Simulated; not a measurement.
Results of a calculation; reference values are marked as such.
Correlation energies from several functionals, in hartree. Species: Sc9+ [Ne] 3s2; Mc [Rn] 5f14 6d10 7s2 7p3. Code: a radial shooting solver on a logarithmic mesh with Libxc functionals. Model: non-relativistic Kohn-Sham, exchange-only PBE, spin-polarised, spherical densities, point nucleus. Every spin shell is full or empty, so the densities are truly spherical. Functionals are evaluated on that one density, not self-consistently.

[
 {"functional": "PW92", "Sc9+": "-1.1473", "Mc": "-12.514"},
 {"functional": "PZ", "Sc9+": "-1.1465", "Mc": "-12.532"},
 {"functional": "Wigner", "Sc9+": "-0.64690", "Mc": "-6.1763"},
 {"functional": "PBE", "Sc9+": "-0.46998", "Mc": "-7.6146"},
 {"functional": "PBEsol", "Sc9+": "-0.56188", "Mc": "-8.4569"},
 {"functional": "AM05", "Sc9+": "-1.0354", "Mc": "-11.882"},
 {"functional": "TPSS", "Sc9+": "-0.47490", "Mc": "-7.6067"},
 {"functional": "r2SCAN", "Sc9+": "-0.48620", "Mc": "-7.6682"},
 {"functional": "Tao-Mo", "Sc9+": "-0.43137", "Mc": "-7.4813"}
]

Of two timed runs behind this, the shorter took 0.11 s of wall time and the longer 0.4 s, on one thread (processor not recorded).
